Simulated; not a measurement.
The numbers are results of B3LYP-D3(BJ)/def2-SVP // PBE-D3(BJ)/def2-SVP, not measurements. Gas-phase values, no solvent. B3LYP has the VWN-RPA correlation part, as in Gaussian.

Reference species: Si29H35-Cl (neutral, multiplicity 1).

```
Quantity                                  Result
--------------------------------------  --------
vertical ionisation energy (Delta-SCF)   7.99 eV
HOMO                                    -6.98 eV
HOMO–LUMO gap                            5.08 eV
LUMO                                    -1.89 eV
```

After one change: the vertical ionisation energy (Delta-SCF) hardly moves; the HOMO falls slightly, to -7.00 eV; the HOMO–LUMO gap drops by 0.02 eV; the LUMO falls to -1.94 eV.

What was changed between the two runs? The new species is one of these.
A. Si29H34S (one Si=S double bond)
B. Si29H35-NH2
C. Si29H35-F
D. Si29H34O (one Si=O double bond)

C, Si29H35-F
